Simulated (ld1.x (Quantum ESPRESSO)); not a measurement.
# carbon ultrasoft: all-electron and pseudo phase curves

* Element: C (Z = 6)
* Generator: ld1.x (Quantum ESPRESSO) 7.5
* Type: ultrasoft
* Functional: PBE
* Relativity: scalar-relativistic
* Frozen core: [He]
* Valence charge: 4
* Reference configuration: 2s2 2p2
* Partial waves: 2s (bound): rcut 1.10, rcutus 1.30 bohr; 2s channel at 0.25 Ry: rcut 1.10, rcutus 1.30 bohr; 2p (bound): rcut 2.75, rcutus 3.65 bohr; 2p channel at 0.85 Ry: rcut 2.75, rcutus 3.65 bohr; 3d channel at -0.15 Ry: rcut 2.55, rcutus 2.75 bohr; 3d channel at 0.2 Ry: rcut 2.55, rcutus 2.75 bohr
* Local potential: all-electron potential smoothed inside 1.85 bohr (lloc = -2)
* Core correction: none
* Augmentation charge: PSQ, inside the norm-conserving radii

The phase is arctan(r·u′/u) with u = r·R(r), unwrapped; energies in Ry, scanned from -3 to 5 Ry. A pole is an energy at which the radial function vanishes at the test radius. The pseudo phase is shifted by a multiple of π to meet the all-electron one at the reference energy, and phase errors are pseudo minus all-electron; the curves can meet again beyond the range given. Levels narrower than the energy grid can be missing from the lists of poles.

| channel | radius (bohr) | reference energy (Ry) | poles, all-electron | poles, pseudo | unbroken range about the reference energy with phases within 0.05 rad | phase error 1 Ry above the reference energy (rad) |
| --- | --- | --- | --- | --- | --- | --- |
| s | 3.96 | -1.01 | -0.98, 1.40, 4.96 | -0.98, 1.40, 4.95 | the whole range | +0.000 |
| p | 3.96 | -0.39 | -0.33, 1.64, 4.88 | -0.33, 1.63 | below 2.8 | -0.002 |
| d | 3.96 | -0.15 | 1.36, 3.97 | 1.36, 4.10 | below 2.3 | +0.000 |

Phases in the d channel:

```
E (Ry)  all-electron  pseudo
 -3.00         1.431   1.431
 -2.52         1.419   1.419
 -2.04         1.404   1.404
 -1.56         1.383   1.383
 -1.08         1.353   1.353
 -0.60         1.301   1.301
 -0.12         1.189   1.189
  0.36         0.708   0.708
  0.84        -1.190  -1.190
  1.32        -1.557  -1.556
  1.80        -1.728  -1.727
  2.28        -2.170  -2.144
  2.76        -4.276  -4.235
  3.24        -4.586  -4.571
  3.72        -4.680  -4.667
  4.20        -4.740  -4.723
  4.68        -4.802  -4.771
```

The run behind this took 0.83 s (wall time) on one thread (processor not recorded).
